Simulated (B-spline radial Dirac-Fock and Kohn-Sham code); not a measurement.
**Photoemission from Md²⁺ at 3920 eV, detector at θ = 54.7°, φ = 0°**

System: the Md²⁺ ion, configuration [Rn] 5f13. Model: Dirac-Hartree-Slater photoionisation with a Latter tail; cross sections with all multipoles, angular parameters from the dipole term and its interference with E2. Program: an atomic code on a B-spline grid. Thresholds are orbital energies of the model. For linearly polarised light dσ/dΩ = σ/(4π) [1 + β P₂(cos θ) + (δ + γ cos²θ) sin θ cos φ], with θ from the polarisation vector and φ the angle between the beam and the projection of the electron momentum on the plane normal to the polarisation. The dipole factor is 1 + βP₂ and the non-dipole term is the rest of the bracket. Open shells are filled statistically over j.

Input of the calculation (task.json; shells as n, l, electrons):

```json
{"items": [{
  "Z": 101,
  "q": 2,
  "cfg": [[1, 0, 2], [2, 0, 2], [2, 1, 6], [3, 0, 2], [3, 1, 6], [3, 2, 10], [4, 0, 2], [4, 1, 6], [4, 2, 10], [4, 3, 14], [5, 0, 2], [5, 1, 6], [5, 2, 10], [5, 3, 13], [6, 0, 2], [6, 1, 6]],
  "A": 258,
  "rrms": 5.8921,
  "do": "xps",
  "hv": [60, 70.8, 80, 80.1, 91.4, 95.5, 150, 152.0, 280.0, 300, 330.0, 400, 487.0, 633.0, 665.0, 723.0, 800, 822.0, 1330.0, 2000, 2090.0, 2810.0, 3920.0, 4000, 4280.0, 5960.0, 6510.0, 7880.0, 8220.0, 11900.0]
}]}
```

Run with: `python xray2_run.py task.json out`

```tsv
subshell	threshold (eV)	σ (kb)	β	γ	δ	dipole factor	non-dipole term	dσ/dΩ (kb/sr)
4s	2013.1	8.03	1.48	1.02	0.000	1.001	+0.278	0.817
4p1/2	1822.6	9.32	1.45	0.70	-0.007	1.001	+0.184	0.879
4p3/2	1419.3	30.2	1.40	0.18	-0.002	1.001	+0.048	2.52
4d3/2	1115.7	37.8	1.22	-0.07	0.025	1.001	+0.001	3.01
4d5/2	1044.0	52.2	1.35	-0.03	0.022	1.001	+0.009	4.19
4f5/2	642.5	28.1	1.08	0.49	0.137	1.001	+0.247	2.79
4f7/2	622.2	34.5	1.06	0.53	0.138	1.001	+0.258	3.46
5s	479.7	2.66	1.56	0.69	-0.004	1.001	+0.184	0.251
5p1/2	399.5	2.97	1.64	0.34	-0.022	1.001	+0.075	0.255
5p3/2	293.5	8.19	1.55	0.06	-0.006	1.001	+0.010	0.659
5d3/2	175.1	8.04	1.36	-0.01	0.029	1.001	+0.022	0.655
5d5/2	159.3	10.9	1.43	0.05	0.024	1.001	+0.034	0.896
5f5/2	28.28	3.03	1.12	0.56	0.129	1.001	+0.257	0.303
5f7/2	25.92	3.61	1.09	0.60	0.129	1.001	+0.268	0.364
6s	82.40	0.563	1.58	0.62	-0.005	1.001	+0.165	0.0522
6p1/2	58.02	0.525	1.68	0.28	-0.022	1.001	+0.058	0.0442
6p3/2	41.39	1.19	1.57	0.04	-0.006	1.001	+0.005	0.0951
```
